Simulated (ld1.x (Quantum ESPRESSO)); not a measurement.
## Building the TM potential for Ca (Z = 20) (PBE, scalar-relativistic).

Input for ld1.x (Quantum ESPRESSO) 7.5:

```
&input
   title='Ca', zed=20., rel=1, dft='PBE', iswitch=3,
   config='[Ar] 3d0 4s1 4p1',
   nld=3, rlderiv=2.05, eminld=-6.0, emaxld=5.0, deld=0.02
 /
 &inputp
   pseudotype=2, tm=.true., lloc=2,
   nlcc=.true., new_core_ps=.true.,
   file_pseudopw='Ca.UPF', file_wfcaegen='ae.wfc', file_wfcncgen='nc.wfc', file_beta='beta', file_chi='chi'
 /
3
3S  1  0   2.00   0.00  1.50  1.50  0.0
3P  2  1   6.00   0.00  1.90  1.90  0.0
3D  3  2   0.00   0.00  1.80  1.80  0.0
 &test
   configts(1)='3s2 3p6 3d0 4s1 4p1'
 /
```

Command:

```bash
ld1.x < Ca.in > Ca.out
```

The program printed (shortened: banner, matrices, multipoles, cross overlaps and the repeated all-electron block are left out):

```
Program LD1 v.7.5
     --------------------------- All-electron run ----------------------------

     Ca
     scalar relativistic calculation

     atomic number is 20.00
     dft =PBE   lsd =0 sic =0 latt =0  beta=0.20 tr2=1.0E-14
     Exchange-correlation= PBE
                           (   1   4   3   4   0   0   0)
     mesh =1169 r(mesh) =  99.90979 a.u. xmin = -7.00 dx = 0.01250
     1 Ry =  13.60569312 eV, c = 137.03599908

     n l     nl                  e(Ry)          e(Ha)          e(eV)
     1 0     1S 1( 2.00)      -290.3788      -145.1894     -3950.8055
     2 0     2S 1( 2.00)       -30.5582       -15.2791      -415.7649
     2 1     2P 1( 6.00)       -24.7052       -12.3526      -336.1311
     3 0     3S 1( 2.00)        -3.5613        -1.7807       -48.4542
     3 1     3P 1( 6.00)        -2.1573        -1.0787       -29.3518
     3 2     3D 1( 0.00)        -0.2227        -0.1114        -3.0303
     4 0     4S 1( 1.00)        -0.3248        -0.1624        -4.4194
     4 1     4P 1( 1.00)        -0.1427        -0.0713        -1.9414

     final scf error:  2.5E-15 reached in  26 iterations

     Etot =   -1360.474315 Ry,    -680.237158 Ha,  -18510.196032 eV

     Ekin =    1369.722489 Ry,     684.861245 Ha,   18636.023853 eV
     Encl =   -3229.283457 Ry,   -1614.641728 Ha,  -43936.639722 eV
     Eh   =     570.974714 Ry,     285.487357 Ha,    7768.506737 eV
     Exc  =     -71.888061 Ry,     -35.944031 Ha,    -978.086900 eV

     normalization and overlap integrals

     s(1S/1S) =  1.000000  <r> =   0.0768  <r2> =    0.0079  r(max) =   0.0500
     s(2S/2S) =  1.000000  <r> =   0.3643  <r2> =    0.1572  r(max) =   0.2987
     s(2P/2P) =  1.000000  <r> =   0.3278  <r2> =    0.1330  r(max) =   0.2477
     s(3S/3S) =  1.000000  <r> =   1.1552  <r2> =    1.5398  r(max) =   0.9918
     s(3P/3P) =  1.000000  <r> =   1.2682  <r2> =    1.8967  r(max) =   1.0427
     s(3D/3D) =  1.000000  <r> =   2.1824  <r2> =    6.5665  r(max) =   1.2577
     s(4S/4S) =  1.000000  <r> =   3.9384  <r2> =   17.7653  r(max) =   3.3343
     s(4P/4P) =  1.000000  <r> =   5.1801  <r2> =   31.0371  r(max) =   4.2813

     ------------------------ End of All-electron run ------------------------

     --------------------- Generating NC pseudopotential ---------------------

      Generating local pot.: lloc=2, matching radius rcloc =   1.8000

      Computing core charge for nlcc:

       r > 0.61 : true rho core
      Core charge pseudized with two Bessel functions
      Integrated core pseudo-charge :   7.78

      Wfc   3S  rcut= 1.498  Using Troullier-Martins method

      Wfc   3P  rcut= 1.924  Using Troullier-Martins method

     ------------------- End of pseudopotential generation -------------------

     Computing logarithmic derivative in   2.06068
     Computing logarithmic derivative in   2.06068
     Computing the partial wave expansion
     R is outside the sphere for l=    0 j= 0.00
     R is outside the sphere for l=    1 j= 0.00
       no projector for channel:   2

     ---------------------- Testing the pseudopotential ----------------------

     Ca
     scalar relativistic calculation

     atomic number is 20.00   valence charge is 10.00
     dft =PBE   lsd =0 sic =0 latt =0  beta=0.20 tr2=1.0E-14
     mesh =1169 r(mesh) =  99.90979 xmin = -7.00 dx = 0.01250

     n l     nl             e AE (Ry)        e PS (Ry)    De AE-PS (Ry)
     1 0     3S   1( 2.00)       -3.56132       -3.56133        0.00001
     2 1     3P   1( 6.00)       -2.15731       -2.15732        0.00000
     3 2     3D   1( 0.00)       -0.22273       -0.22272       -0.00000
     2 0     4S   1( 1.00)       -0.32482       -0.33187        0.00705  !
     3 1     4P   1( 1.00)       -0.14269       -0.14150       -0.00119

     eps = 4.3E-15  iter = 14

     Etot =   -1360.474315 Ry,    -680.237158 Ha,  -18510.196032 eV
     Etotps =   -93.277137 Ry,     -46.638569 Ha,   -1269.100108 eV

     Ekin =      25.480947 Ry,      12.740473 Ha,     346.685939 eV
     Encl =    -162.865751 Ry,     -81.432876 Ha,   -2215.901429 eV
     Ehrt =      55.844460 Ry,      27.922230 Ha,     759.802590 eV
     Ecxc =     -30.667428 Ry,     -15.333714 Ha,    -417.251609 eV
     (Ecc =     -19.402821 Ry,      -9.701410 Ha,    -263.988822 eV)
     Epseu=      18.930634 Ry,       9.465317 Ha,     257.564401 eV

     ---------------------- End of pseudopotential test ----------------------
```

ld1.x takes every shell without a wave as core, so the model core holds the 4p, 4s electrons as well and exchange and correlation see them twice. This cancels in the reference configuration, but the file is broken for other ones, and its errors say nothing about a proper core correction.

Generation and configuration tests took about 2.8 s on one core of a shared server CPU.

Transferability test of the new file with ld1.x, input:

```
&input
   title='Ca', zed=20., rel=1, dft='PBE', iswitch=2,
   config='[Ar] 3d0 4s1 4p1'
 /
 &test
   file_pseudo='Ca.UPF', nconf=8,
   configts(1)='3s2 3p6 3d0 4s1 4p1',
   configts(2)='3s2 3p6 3d0 4s2 4p0',
   configts(3)='3s2 3p6 3d0 4s1 4p0',
   configts(4)='3s2 3p6 3d0 4s0 4p0',
   configts(5)='3s2 3p5 3d0 4s2 4p0',
   configts(6)='3s2 3p6 3d0 4s1.5 4p0',
   configts(7)='3s2 3p6 3d1 4s0 4p0',
   configts(8)='3s1 3p6 3d0 4s2 4p0'
 /
```

```bash
ld1.x < Ca.test.in > Ca.test.out
```

Pseudopotential blocks of its output, shortened (energy terms left out):

```
     ---------------------- Testing the pseudopotential ----------------------

     n l     nl             e AE (Ry)        e PS (Ry)    De AE-PS (Ry)
     1 0     3S   1( 2.00)       -3.56132       -3.56133        0.00001
     2 1     3P   1( 6.00)       -2.15731       -2.15732        0.00000
     3 2     3D   1( 0.00)       -0.22273       -0.22272       -0.00000
     2 0     4S   1( 1.00)       -0.32482       -0.33187        0.00705  !
     3 1     4P   1( 1.00)       -0.14269       -0.14150       -0.00119

     eps = 4.3E-15  iter = 14

     Etot =   -1360.474315 Ry,    -680.237158 Ha,  -18510.196032 eV
     Etotps =   -93.277137 Ry,     -46.638569 Ha,   -1269.100108 eV

     ---------------------- End of pseudopotential test ----------------------

          ---------------------- Testing the pseudopotential ----------------------

     n l     nl             e AE (Ry)        e PS (Ry)    De AE-PS (Ry)
     1 0     3S   1( 2.00)       -3.46117       -3.45651       -0.00467
     2 1     3P   1( 6.00)       -2.05856       -2.05475       -0.00381
     3 2     3D   1( 0.00)       -0.14307       -0.14068       -0.00239
     2 0     4S   1( 2.00)       -0.27681       -0.28169        0.00487
     3 1     4P   1( 0.00)       -0.10309       -0.10547        0.00238

     eps = 5.7E-15  iter = 15

     Etot =   -1360.652303 Ry,    -680.326152 Ha,  -18512.617684 eV
     Etotps =   -93.460585 Ry,     -46.730293 Ha,   -1271.596044 eV
     dEtot_ae =      -0.177988 Ry
     dEtot_ps =      -0.183448 Ry,   Delta E=       0.005460 Ry

     ---------------------- End of pseudopotential test ----------------------

          ---------------------- Testing the pseudopotential ----------------------

     n l     nl             e AE (Ry)        e PS (Ry)    De AE-PS (Ry)
     1 0     3S   1( 2.00)       -3.96840       -3.97359        0.00519  !
     2 1     3P   1( 6.00)       -2.56374       -2.56894        0.00520  !
     3 2     3D   1( 0.00)       -0.61281       -0.62039        0.00758  !
     2 0     4S   1( 1.00)       -0.65894       -0.68906        0.03011  !
     3 1     4P   1( 0.00)       -0.43600       -0.46311        0.02712  !

     eps = 3.7E-15  iter = 12

     Etot =   -1360.188587 Ry,    -680.094293 Ha,  -18506.308498 eV
     Etotps =   -92.980611 Ry,     -46.490306 Ha,   -1265.065664 eV
     dEtot_ae =       0.285728 Ry
     dEtot_ps =       0.296526 Ry,   Delta E=      -0.010798 Ry

     ---------------------- End of pseudopotential test ----------------------

          ---------------------- Testing the pseudopotential ----------------------

     n l     nl             e AE (Ry)        e PS (Ry)    De AE-PS (Ry)
     1 0     3S   1( 2.00)       -4.57425       -4.59115        0.01690  !
     2 1     3P   1( 6.00)       -3.16483       -3.18064        0.01581  !
     3 2     3D   1( 0.00)       -1.17112       -1.19152        0.02040  !
     2 0     4S   1( 0.00)       -1.06864       -1.15063        0.08199  !
     3 1     4P   1( 0.00)       -0.78384       -0.87840        0.09456  !

     eps = 8.3E-15  iter = 14

     Etot =   -1359.319767 Ry,    -679.659883 Ha,  -18494.487606 eV
     Etotps =   -92.064581 Ry,     -46.032291 Ha,   -1252.602441 eV
     dEtot_ae =       1.154548 Ry
     dEtot_ps =       1.212556 Ry,   Delta E=      -0.058008 Ry

     ---------------------- End of pseudopotential test ----------------------

          ---------------------- Testing the pseudopotential ----------------------

     n l     nl             e AE (Ry)        e PS (Ry)    De AE-PS (Ry)
     1 0     3S   1( 2.00)       -4.50012       -4.46535       -0.03477  !
     2 1     3P   1( 5.00)       -3.06377       -3.03162       -0.03215  !
     3 2     3D   1( 0.00)       -0.99961       -0.97172       -0.02789  !
     2 0     4S   1( 2.00)       -0.79959       -0.81228        0.01269  !
     3 1     4P   1( 0.00)       -0.53490       -0.53285       -0.00205

     eps = 8.4E-15  iter = 12

     Etot =   -1358.104252 Ry,    -679.052126 Ha,  -18477.949684 eV
     Etotps =   -90.927217 Ry,     -45.463608 Ha,   -1237.127805 eV
     dEtot_ae =       2.370063 Ry
     dEtot_ps =       2.349921 Ry,   Delta E=       0.020142 Ry

     ---------------------- End of pseudopotential test ----------------------

          ---------------------- Testing the pseudopotential ----------------------

     n l     nl             e AE (Ry)        e PS (Ry)    De AE-PS (Ry)
     1 0     3S   1( 2.00)       -3.70124       -3.70116       -0.00007
     2 1     3P   1( 6.00)       -2.29785       -2.29828        0.00043
     3 2     3D   1( 0.00)       -0.36541       -0.36773        0.00232
     2 0     4S   1( 1.50)       -0.46168       -0.47728        0.01559  !
     3 1     4P   1( 0.00)       -0.26285       -0.27526        0.01241  !

     eps = 4.0E-16  iter = 14

     Etot =   -1360.468290 Ry,    -680.234145 Ha,  -18510.114061 eV
     Etotps =   -93.271590 Ry,     -46.635795 Ha,   -1269.024632 eV
     dEtot_ae =       0.006025 Ry
     dEtot_ps =       0.005547 Ry,   Delta E=       0.000477 Ry

     ---------------------- End of pseudopotential test ----------------------

          ---------------------- Testing the pseudopotential ----------------------

     n l     nl             e AE (Ry)        e PS (Ry)    De AE-PS (Ry)
     1 0     3S   1( 2.00)       -3.68047       -3.71299        0.03252  !
     2 1     3P   1( 6.00)       -2.29163       -2.32105        0.02943  !
     3 2     3D   1( 1.00)       -0.41801       -0.44956        0.03156  !
     2 0     4S   1( 0.00)       -0.56393       -0.61505        0.05111  !
     3 1     4P   1( 0.00)       -0.36433       -0.41667        0.05234  !

     eps = 7.9E-15  iter = 17

     Etot =   -1360.087209 Ry,    -680.043605 Ha,  -18504.929187 eV
     Etotps =   -92.857484 Ry,     -46.428742 Ha,   -1263.390435 eV
     dEtot_ae =       0.387106 Ry
     dEtot_ps =       0.419653 Ry,   Delta E=      -0.032547 Ry

     ---------------------- End of pseudopotential test ----------------------

          ---------------------- Testing the pseudopotential ----------------------

     n l     nl             e AE (Ry)        e PS (Ry)    De AE-PS (Ry)
     1 0     3S   1( 1.00)       -4.53521       -4.50007       -0.03514  !
     2 1     3P   1( 6.00)       -3.09612       -3.06155       -0.03457  !
     3 2     3D   1( 0.00)       -1.02541       -0.99198       -0.03344  !
     2 0     4S   1( 2.00)       -0.80226       -0.81661        0.01434  !
     3 1     4P   1( 0.00)       -0.53608       -0.53322       -0.00286

     eps = 3.0E-15  iter = 14

     Etot =   -1356.666513 Ry,    -678.333256 Ha,  -18458.388240 eV
     Etotps =   -89.491098 Ry,     -44.745549 Ha,   -1217.588413 eV
     dEtot_ae =       3.807803 Ry
     dEtot_ps =       3.786040 Ry,   Delta E=       0.021763 Ry

     ---------------------- End of pseudopotential test ----------------------
```
